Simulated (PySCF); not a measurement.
**Frontier orbitals and the lowest excitations**

Compound: C5H7ClN2Si.
Geometry (GFN2-xTB, Å), atoms numbered from 1 in this order:
```xyz
16
C5H7ClN2Si angstrom
N      2.4164    2.0577   -0.9155
C      2.0964    0.9979   -0.6383
C      1.6662   -0.3427   -0.2917
C      2.1165   -0.6463    1.0539
N      2.4645   -0.8765    2.1157
C      0.1274   -0.4440   -0.4031
Cl    -0.3269   -2.1638   -0.1523
C     -0.6043    0.4370    0.5847
Si    -2.4981    0.1668    0.5542
H      2.1389   -1.0533   -0.9837
H     -0.1669   -0.2027   -1.4285
H     -0.2245    0.2485    1.5906
H     -0.3685    1.4767    0.3468
H     -2.9062    0.0490   -0.8466
H     -2.8359   -1.0401    1.3013
H     -3.1026    1.3447    1.1711
```

Level of theory: TDDFT CAM-B3LYP/def2-SVPD, vertical, gas phase, core orbitals frozen in the response (PySCF 2.14.0, density-fitted response routines).

Kohn–Sham orbitals with the atoms that hold most of them (Löwdin shares over 4%, at most four atoms; ? is withheld):

```tsv
orbital	ε (eV)	atoms
HOMO-3	-11.49	Si9 28%, H15 18%, H16 15%, C8 10%
HOMO-2	-11.09	C8 26%, Cl7 24%, Si9 20%, H16 9%
HOMO-1	-10.83	?
HOMO	-10.77	Cl7 67%, C8 9%, C6 9%, Si9 5%
LUMO	0.14	?
LUMO+1	0.60	C2 14%, H10 14%, C3 13%, N1 11%
LUMO+2	0.66	Cl7 17%, Si9 14%, C2 10%, C6 9%
```

(1) Which atoms hold the LUMO, and with what shares?

(2) Give the leading atoms of the HOMO-1.

(3) How does S1 compare with the orbital gap of 10.91 eV?

## Answers

(1) Cl7 (bonded to C) 24%; N1 (bonded to C) 14%; C6 (bonded to 2 C, Cl and H) 12%; C2 (bonded to C and N) 12%. By element: carbon 24% or more, chlorine 24%, nitrogen 14% or more.

(2) Cl7 (bonded to C) 51%; C6 (bonded to 2 C, Cl and H) 9%; Si9 (bonded to C and 3 H) 8%; C8 (bonded to C, Si and 2 H) 7%. By element: chlorine 51%, carbon 16% or more, silicon 8%.

(3) S1 is at 7.20 eV (f = 0.0003), 3.71 eV below the gap, made of HOMO→LUMO (64%), HOMO→LUMO+2 (10%). 

Next come S2 at 7.34 eV (f 0.0036), HOMO-1→LUMO (61%); S3 at 7.64 eV (f 0.0040), HOMO-6→LUMO (18%), HOMO-6→LUMO+1 (8%); S4 at 7.77 eV (f 0.0005), HOMO-5→LUMO (25%), HOMO-5→LUMO+3 (10%); S5 at 8.05 eV (f 0.0020), HOMO-5→LUMO+1 (17%), HOMO-5→LUMO+2 (9%).

Löwdin shares depend on the basis, the more so with diffuse functions.

One conformer stands for the species.

Time and hardware: the TDDFT CAM-B3LYP/def2-SVPD run behind this (16 atoms in its input) took 2.7 min (wall time) on one thread of Arm Neoverse N1, with a peak memory of 1.2 GiB. The host was shared with other jobs, which can slow a run.
